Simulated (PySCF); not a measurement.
Ga2(mu-H)2(Me)4 (C4H14Ga2), SMILES [CH3][GaH][CH3].[CH3][GaH][CH3] (of the two monomers; the molecule is their bridged dimer), neutral, multiplicity 1. Atoms are numbered in the order given.

```xyz
20

Ga     0.0000     0.0000     1.3204
Ga     0.0000     0.0000    -1.3204
H     -1.1810     0.0000     0.0000
C      0.0000     1.7933     2.1569
H      0.8905     1.9223     2.7924
H      0.0000     2.5862     1.3942
H     -0.8905     1.9223     2.7924
C      0.0000    -1.7933     2.1569
H      0.8905    -1.9223     2.7924
H     -0.8905    -1.9223     2.7924
H      0.0000    -2.5862     1.3942
H      1.1810     0.0000     0.0000
C      0.0000     1.7933    -2.1569
H      0.8905     1.9223    -2.7924
H     -0.8905     1.9223    -2.7924
H      0.0000     2.5862    -1.3942
C      0.0000    -1.7933    -2.1569
H      0.8905    -1.9223    -2.7924
H      0.0000    -2.5862    -1.3942
H     -0.8905    -1.9223    -2.7924
```

The structure is a stationary point at B3LYP-D3(BJ)/def2-SVP. The isomer is the one that the SMILES or the coordinates give; other isomers of the formula were not compared.

Calculation: KT2/pcSseg-1 in PySCF.

GIAO shieldings, no solvent; atoms alike by connectivity are averaged. δ = σ(ref) − σ: ¹H against TMS (σ = 31.47 ppm); ¹³C against TMS (σ = 185.1 ppm), references at their B3LYP-D3(BJ)/def2-TZVP geometries, non-relativistic.

Computed chemical shifts:
| nucleus | atoms | count | δ (ppm) |
|---|---|---|---|
| ¹H | H3, H12 | 2 | 3.96 |
| ¹H | H5, H6, H7, H9, H10, H11, H14, H15, H16, H18, H19, H20 | 12 | 0.41 |
| ¹³C | C4, C8, C13, C17 | 4 | -5.3 |
